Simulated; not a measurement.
Reactions of CH9BGeSi, SMILES `C[BH][GeH2][SiH3]`.

Computed with an electronic-structure code on PBE0-D4/def2-TZVP structures; ΔE is electronic, products minus reactants. CBS: MP2 limit from def2 TZ/QZ plus the TZ coupled-cluster correction, frozen cores. This one scheme is used for every species. DFT in def2-TZVPP. Elements past krypton have def2 core potentials. For Ge, In, Se outer-core shells are correlated without core-valence functions, which leaves a few kJ/mol of doubt a bond. Scalar relativity is left out up to krypton. One conformer a species, not always the lowest.

| reaction | PBE-D4 (kJ/mol) | CCSD(T)/CBS(def2) (kJ/mol) |
| --- | --- | --- |
| `C[BH][GeH2][SiH3]` + `OB(F)S[SiH3]` → `O[B](F)[GeH2][SiH3]` + `CBS[SiH3]` | -31 | -28 |
| `C[BH][GeH2][SiH3]` + H₂S → `CBS` + `[SiH3][GeH3]` | -101 | -97 |
| `C[BH][GeH2][SiH3]` + `c1ccsc1` → `[BH2][GeH2][SiH3]` + `Cc1cccs1` | 47 | 43 |
| `C[BH][GeH2][SiH3]` + CH₃NH₂ → `CBNC` + `[SiH3][GeH3]` | -151 | -151 |
| `C[BH][GeH2][SiH3]` + `C[O][In]([OH])[OH]` → `C[O][In]([OH])[O][SiH3]` + `C[BH][GeH3]` | -52 | -77 |
| `C[BH][GeH2][SiH3]` + CH₃NH₂ → `C[NH][GeH2][SiH3]` + `BC` | 17 | 9 |
| `C[BH][GeH2][SiH3]` + `O[SiH2][SeH]` → `O[SiH2][Se][SiH3]` + `C[BH][GeH3]` | -33 | -42 |
| `C[BH][GeH2][SiH3]` + `NN` → `CNN` + `[BH2][GeH2][SiH3]` | 79 | 76 |
| `C[BH][GeH2][SiH3]` + `BF` → `CBBF` + `[SiH3][GeH3]` | 20 | 27 |
| `C[BH][GeH2][SiH3]` + `B[Se]CF` → `CB[Se]CF` + `[BH2][GeH2][SiH3]` | 8 | 5 |

Largest T1 diagnostic: 0.017, for `C[O][In]([OH])[OH]`.

Wall times of runs on species here (3 to 13 atoms): PBE-D4/def2-TZVPP single point (25 runs), 0.2 to 9 s each; PBE0-D4/def2-TZVP vibrational analysis (17 runs), 2.1 s to 3.6 min each. They ran on 2 to 4 threads of various AMD EPYC, Arm Neoverse and Intel Xeon processors (where recorded). Some hosts were shared with other jobs. The program was a development build.
